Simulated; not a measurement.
`CB(C)CCl` and `BCB(C)C` differ in one atom or group.

PBE0-D4/def2-TZVP geometries, multiplicity 1. Each molecule was computed in one conformer, which needn't be the lowest.

```json
{"property": "HOMO energy (PBE0/def2-TZVPP) / eV", "`CB(C)CCl`": "-8.10"}
{"property": "HOMO–LUMO gap (PBE/def2-TZVPP) / eV", "`CB(C)CCl`": "5.05"}
{"property": "LUMO energy (PBE0/def2-TZVPP) / eV", "`CB(C)CCl`": "-0.68"}
{"property": "HOMO energy (B3LYP/def2-TZVPP) / eV", "`CB(C)CCl`": "-7.88"}
{"property": "size of the dipole moment (PBE/def2-TZVPP) / D", "`CB(C)CCl`": "1.62"}
{"property": "LUMO energy (B3LYP/def2-TZVPP) / eV", "`CB(C)CCl`": "-0.90"}
```

**Question.** What does the change do to each property? (Best estimate.)

**Answer.** The program gave:
| property | `BCB(C)C` | shift |
| --- | --- | --- |
| HOMO energy (PBE0/def2-TZVPP) / eV | -8.51 | -0.41 |
| HOMO–LUMO gap (PBE/def2-TZVPP) / eV | 4.71 | -0.34 |
| LUMO energy (PBE0/def2-TZVPP) / eV | -1.50 | -0.82 |
| HOMO energy (B3LYP/def2-TZVPP) / eV | -8.30 | -0.42 |
| size of the dipole moment (PBE/def2-TZVPP) / D | 1.08 | -0.54 |
| LUMO energy (B3LYP/def2-TZVPP) / eV | -1.72 | -0.82 |

With PBE0 the HOMO falls by 0.41 eV and the LUMO falls by 0.82 eV, so the gap narrows by about 0.41 eV. PBE moves the HOMO by -0.45 eV and ωB97M-V by -0.42 eV. Dipoles are sizes alone; their direction can turn.

B3LYP here is the variant with VWN-RPA as its local correlation; programs differ in this.

Positive LUMOs are unbound, so they and the gaps depend on the basis.

Wall-clock times of runs on species here (13 to 15 atoms): PBE0-D4/def2-TZVPP single point (2 runs), 2.9 to 3.4 s each; wB97M-V/def2-TZVPP single point (2 runs), 8.5 to 14 s each; PBE0-D4/def2-TZVP relaxation (2 runs), 43 s to 1.7 min each. They ran on 4 threads of Arm Neoverse V1 or Intel Xeon Platinum 8488C. The hosts were shared, so the times are rough. The program was a development build.
